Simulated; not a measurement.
Reaction (formal exchange of groups at a Ga–P bond): `[SiH3][PH][GaH][SiH3]` + `C=O` → `O=[CH][GaH][SiH3]` + `[SiH3]P`

Gas-phase electronic energies from the program, PBE0-D4/def2-TZVP geometries. CBS: MP2 limit from def2 TZ/QZ plus the TZ coupled-cluster correction, frozen cores. This one scheme is used for every species. Functionals use def2-TZVPP. B3LYP here is the variant with VWN-RPA as its local correlation; programs differ in this. For Ga outer-core shells are correlated without core-valence functions, which leaves a few kJ/mol of doubt a bond. Scalar relativity is left out up to krypton. One conformer a species, not always the lowest.

```
           level  ΔE (kJ/mol)  difference from CCSD(T)/CBS
         BLYP-D4         77.6                        -13.0
       r2SCAN-D4         85.0                         -5.6
          B97M-V         87.0                         -3.6
         PBE0-D4         91.5                          0.9
        B3LYP-D4         84.3                         -6.3
         ωB97X-V         83.3                         -7.3
          revPBE         76.6                        -14.0
            BLYP         67.7                        -22.9
           BHLYP         81.9                         -8.7
     HF/def2-SVP         84.7                         -5.9
   CCSD/def2-SVP         86.3                         -4.3
CCSD(T)/def2-SVP         86.5                         -4.1
   HF/def2-TZVPP         84.2                         -6.4
   HF/def2-QZVPP         83.3                         -7.3
   MP2/CBS(def2)         98.4                          7.8
  CCSD/CBS(def2)         89.5                         -1.1
     CCSD(T)/CBS         90.6                            0
```

Q: What do rigid-rotor, harmonic-oscillator terms from PBE0-D4/def2-TZVP frequencies (298.15 K, 1 bar) make of the CCSD(T)/CBS value? (Estimate.)

A: the program gave: ΔZPE = -6.4 kJ/mol, ΔH = +83.1 kJ/mol, ΔS = 8 J/(mol·K), ΔG = +80.7 kJ/mol. Modes under 50 cm⁻¹ make the entropy rough.

Largest T1 diagnostic among the species: 0.017.

Leaving LDA and LC-ωPBE aside and taking each functional with its dispersion term where it has one, the values, not all of them listed here, spread over 16.2 kJ/mol, from BLYP-D4 to PBE-QIDH. In def2-TZVPP, CCSD(T) changes the Hartree–Fock value by +4.4 kJ/mol (the triples alone add +1.1 kJ/mol) and MP2 changes it by +12.3 kJ/mol.

CCSD(T)/CBS has its own doubt, a few kJ/mol and more with outer-core shells, so smaller differences from it don't rank the levels.

Wall times of runs on species here (4 to 12 atoms): BLYP-D4/def2-TZVPP single point (4 runs), 0.35 to 2.8 s each; LC-wPBE/def2-TZVPP single point (3 runs), 2.6 to 4.2 s each; r2SCAN-D4/def2-TZVPP single point (4 runs), 0.75 to 7.5 s each; B97M-V/def2-TZVPP single point (4 runs), 1.1 to 16 s each; CCSD(T)/def2-TZVPP single point (4 runs), 1 s to 4.6 min each; PBE0-D4/def2-TZVP vibrational analysis (4 runs), 4 s to 3.8 min each. They ran on 2 to 4 threads of Arm Neoverse V1 or Arm Neoverse V2 (where recorded). Some hosts were shared with other jobs. The program was a development build.
